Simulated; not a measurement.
Basis sets compared for MoO naphthalocyanine (C48H24MoN8O). Total charge 0; singlet. Geometry r2SCAN-D4/def2-SVP. The program on 11 threads of AMD EPYC 7R13 on a shared host and a whole NVIDIA H100 80GB HBM3; times are rough, and most runs start from earlier orbitals.

Cartesian coordinates in Å:
```
C -7.142 -5.293 -1.573
C -7.589 -4.247 -2.419
C -6.802 -3.132 -2.623
C -5.530 -3.005 -1.998
C -4.716 -1.861 -2.201
C -3.488 -1.803 -1.571
C -3.035 -2.859 -0.725
C -3.807 -3.980 -0.497
C -5.072 -4.076 -1.135
C -5.913 -5.208 -0.949
C -1.736 -2.451 -0.212
N -1.088 -3.120 0.725
C 0.026 -2.714 1.313
N 0.782 -1.605 0.990
C 1.827 -1.482 1.884
N 2.729 -0.516 1.929
C 2.706 0.575 1.184
N 1.774 0.930 0.218
C 2.019 2.229 -0.188
N 1.352 2.918 -1.092
C 0.253 2.473 -1.684
N -0.397 1.269 -1.483
C -1.548 1.245 -2.251
N -2.484 0.307 -2.294
C -2.435 -0.802 -1.584
N -1.395 -1.231 -0.780
C -1.625 2.473 -3.023
C -2.561 2.940 -3.927
C -2.360 4.216 -4.511
C -3.278 4.751 -5.459
C -3.076 5.993 -6.023
C -1.941 6.766 -5.666
C -1.030 6.284 -4.750
C -1.201 5.007 -4.145
C -0.268 4.504 -3.204
C -0.486 3.250 -2.663
C 3.188 2.732 0.514
C 3.842 3.948 0.464
C 4.991 4.134 1.277
C 5.717 5.358 1.266
C 6.832 5.531 2.060
C 7.278 4.485 2.907
C 6.600 3.283 2.945
C 5.446 3.064 2.142
C 4.745 1.830 2.174
C 3.638 1.678 1.362
C 1.767 -2.587 2.824
C 2.573 -2.942 3.889
C 2.250 -4.110 4.626
C 3.039 -4.531 5.734
C 2.718 -5.667 6.447
C 1.586 -6.443 6.087
C 0.796 -6.069 5.020
C 1.093 -4.903 4.258
C 0.284 -4.510 3.162
C 0.626 -3.368 2.461
H -7.774 -6.173 -1.420
H -8.566 -4.326 -2.907
H -7.146 -2.322 -3.275
H -5.053 -1.045 -2.847
H -3.453 -4.780 0.160
H -5.564 -6.015 -0.297
H -3.435 2.337 -4.190
H -4.151 4.151 -5.734
H -3.791 6.387 -6.751
H -1.793 7.750 -6.121
H -0.153 6.878 -4.473
H 0.607 5.093 -2.915
H 3.486 4.750 -0.189
H 5.371 6.164 0.612
H 7.378 6.480 2.039
H 8.164 4.634 3.531
H 6.942 2.473 3.597
H 5.078 1.018 2.826
H 3.442 -2.336 4.160
H 3.912 -3.931 6.010
H 3.338 -5.976 7.295
H 1.343 -7.343 6.660
H -0.077 -6.666 4.740
H -0.592 -5.100 2.877
Mo 0.554 -0.474 -0.740
O 1.462 -1.287 -1.879
```

In the def2 sets Mo takes a core potential; there is no spin–orbit coupling. Single mean-field runs in def2-SVP, def2-TZVP are fitted with def2-universal-jkfit. The restricted singlet is unstable towards broken spin symmetry in Hartree–Fock (as tested in another run); at PBE-D4/def2-SVP, PBE-D4/def2-TZVP, PBE0-D4/def2-SVP, PBE0-D4/def2-TZVP this wasn't settled.

Binding counts from free atoms (C triplet, N quartet, H doublet, Mo septet, O triplet) in the same basis, without a counterpoise term.

```tsv
level	functions	energy (Eh)	HOMO (eV)	LUMO (eV)	binding per atom (eV)	wall time
PBE-D4/def2-SVP	949	-2421.0311	-3.86	-3.52	6.06	12 s
PBE0-D4/def2-SVP	949	-2421.0709	-4.98	-3.09	5.88	15 s
```

(1) Estimate the rows for PBE-D4/def2-TZVP (with forces), PBE0-D4/def2-TZVP (with forces).

## Answers

(1) 
```tsv
level	functions	energy (Eh)	HOMO (eV)	LUMO (eV)	binding per atom (eV)	wall time
PBE-D4/def2-TZVP (with forces)	1951	-2423.5081	-3.90	-3.56	5.95	24 s
PBE0-D4/def2-TZVP (with forces)	1951	-2423.5374	-4.97	-3.08	5.77	33 s
```
